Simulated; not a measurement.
Results of a calculation; reference values are marked as such.
Coulomb parameter of the 6d shell of the bohrium ion Bh3+ in the model configuration [Rn] 5f14 6d3 7s1, as a second difference U = [E(n + 0.5) + E(n - 0.5) - 2 E(n)] / (0.5)^2 with all orbitals relaxed. "Bare": the charge of the atom changes with n. "Screened": the 7s shell takes up the change at fixed total charge, which measures U(6d,6d) + U(7s,7s) - 2 U(6d,7s). Code: a radial shooting solver on a logarithmic mesh with Libxc functionals. Model: scalar-relativistic Kohn-Sham, BLYP, spin-unpolarised, spherical densities, finite nucleus; Fermi nuclear charge, rms radius 5.97 fm (estimated from 0.836 A^(1/3) + 0.57 fm).

| case | configuration | E - E(n) (eV) |
|---|---|---|
| start | [Rn] 5f14 6d3 7s1 | 0.000 |
| bare +0.5 | [Rn] 5f14 6d3.5 7s1 | -14.714 |
| bare -0.5 | [Rn] 5f14 6d2.5 7s1 | 17.500 |
| screened +0.5 | [Rn] 5f14 6d3.5 7s0.5 | 0.042 |
| screened -0.5 | [Rn] 5f14 6d2.5 7s1.5 | 0.083 |

U(bare) = 11.143 eV, U(screened by 7s) = 0.500 eV, against the Slater integral F0(6d,6d) = 13.067 eV with frozen orbitals.

Timing: 5 timed runs behind this took 0.17 s of wall time each, on one thread (processor not recorded).
